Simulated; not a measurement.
A set of 12 reactions (group exchange), with CCSD(T)/CBS values in kJ/mol:

| reaction | ΔE |
| --- | --- |
| `NC=[Se]` + `BC` → `CBC=[Se]` + NH₃ | -14.0 |
| `[CH3][Ga]([CH3])[BH]Cl` + CH₃SH → `SCBCl` + `[CH3][GaH][CH3]` | -18.6 |
| `N=C[SiH2][SeH]` + `[SH][SnH3]` → `[SH][SnH2][SeH]` + `N=C[SiH3]` | -19.5 |
| `C[CH](Cl)[GeH3]` + `BC` → `CBC(C)Cl` + GeH₄ | -33.0 |
| `[F][SnH2][AsH2]` + `C[SiH3]` → `C[SiH2][SnH2][F]` + `[AsH3]` | 32.1 |
| `B[CH2][SnH2][F]` + `C=C(N)S` → `C=[C](N)[SnH2][F]` + `BCS` | 48.4 |
| `BN[SiH2]C=C` + `C=COC` → `C=C[SiH3]` + `BNCOC=C` | 93.5 |
| `C[Si](N)(O)[SiH3]` + `[NH2][AlH][CH2][SiH3]` → `[NH2][Al]([SiH3])[CH2][SiH3]` + `C[SiH](N)O` | -17.3 |
| `[Cl][GeH]([Cl])[GeH3]` + `[AlH3]` → `[AlH2][GeH3]` + `[Cl][GeH2][Cl]` | 6.5 |
| `C[CH](F)[ZnH]` + `CC(O)F` → `CC(C)(O)F` + `F[CH2][ZnH]` | -13.6 |
| `B[CH2][SnH3]` + `Clc1ccccc1` → `[SnH3][c]1ccccc1` + `BCCl` | 50.5 |
| `CO[SiH](F)OC` + `CSS[SiH3]` → `CCSS[SiH3]` + `CO[SiH](O)F` | -63.9 |

Isolated molecules relaxed with PBE0-D4/def2-TZVP; ΔE leaves out vibrations. CCSD(T)/CBS adds triple-zeta CCSD(T) − MP2 to the extrapolated MP2 energy (def2 sets, frozen cores). This one scheme is used for every species. Functionals use def2-TZVPP. B3LYP here is the variant with VWN-RPA as its local correlation; programs differ in this. def2 core potentials past Kr. For As, Ga, Ge, Se, Sn outer-core shells are correlated without core-valence functions, which leaves a few kJ/mol of doubt a bond. Scalar relativity is left out up to krypton. One conformer a species, not always the lowest. Close contacts that the SMILES don't draw, and that count in the energies: Cl···B 2.30 Å in `CBC(C)Cl`.

(1) Give the mean, mean absolute and largest difference (level minus CCSD(T)/CBS, kJ/mol) for: r2SCAN-D4, PBE0-D4, B3LYP-D4, B2PLYP, PBE, r2SCAN, B3LYP, SCS-MP2/def2-TZVPP, CCSD/def2-TZVPP, CCSD(T)/def2-TZVPP, HF/def2-QZVPP, MP2/def2-QZVPP, HF/CBS(def2), MP2/CBS(def2). (Estimate.)

The largest T1 diagnostic in the set is 0.018, for `CBC=[Se]` (customary mark 0.02).

CCSD(T)/CBS is a level of theory with its own doubt, and the functionals carry their triple-zeta basis error, so these figures describe this set and don't rank the functionals.

Answers

(1) The program gave:
```json
{"level": "r2SCAN-D4", "mean": "1.1", "mean absolute": "5.2", "largest": "14.1"}
{"level": "PBE0-D4", "mean": "0.6", "mean absolute": "5.0", "largest": "15.4"}
{"level": "B3LYP-D4", "mean": "2.0", "mean absolute": "4.9", "largest": "17.7"}
{"level": "B2PLYP", "mean": "1.5", "mean absolute": "3.3", "largest": "14.9"}
{"level": "PBE", "mean": "0.6", "mean absolute": "6.5", "largest": "-13.0"}
{"level": "r2SCAN", "mean": "1.3", "mean absolute": "5.3", "largest": "15.0"}
{"level": "B3LYP", "mean": "2.1", "mean absolute": "5.0", "largest": "22.7"}
{"level": "SCS-MP2/def2-TZVPP", "mean": "1.1", "mean absolute": "2.5", "largest": "6.7"}
{"level": "CCSD/def2-TZVPP", "mean": "-0.2", "mean absolute": "3.1", "largest": "6.5"}
{"level": "CCSD(T)/def2-TZVPP", "mean": "-0.5", "mean absolute": "2.2", "largest": "6.5"}
{"level": "HF/def2-QZVPP", "mean": "2.4", "mean absolute": "10.5", "largest": "41.9"}
{"level": "MP2/def2-QZVPP", "mean": "1.1", "mean absolute": "2.9", "largest": "-5.8"}
{"level": "HF/CBS(def2)", "mean": "2.4", "mean absolute": "10.5", "largest": "41.9"}
{"level": "MP2/CBS(def2)", "mean": "1.3", "mean absolute": "3.5", "largest": "-7.0"}
```

Wall times of runs on species here (4 to 15 atoms): PBE0-D4/def2-TZVPP single point (47 runs), 0.35 to 28 s each on 2 to 4 threads, plus one NVIDIA H100 GPU for 5 of the runs; r2SCAN-D4/def2-TZVPP single point (47 runs), 0.65 to 24 s each on 2 to 4 threads, plus one NVIDIA H100 GPU for 5 of the runs; CCSD(T)/def2-QZVPP single point (6 runs), 4.9 s to 2.5 min each on 2 to 4 threads, plus one NVIDIA H100 GPU for one of the runs; MP2/def2-QZVPP single point (38 runs), 3.8 to 70 s each on 2 to 4 threads, plus one NVIDIA H100 GPU for 5 of the runs; CCSD(T)/def2-TZVPP single point (45 runs), 0.85 s to 7.6 min each on 2 to 4 threads, plus one NVIDIA H100 GPU for 5 of the runs; PBE0-D4/def2-TZVP vibrational analysis (36 runs), 4.7 s to 9.5 min each on 2 to 4 threads, plus one NVIDIA H100 GPU for 2 of the runs. They ran on various AMD EPYC, Arm Neoverse and Intel Xeon processors (where recorded). Some hosts and some GPUs were shared, so the times are rough. The program was a development build.
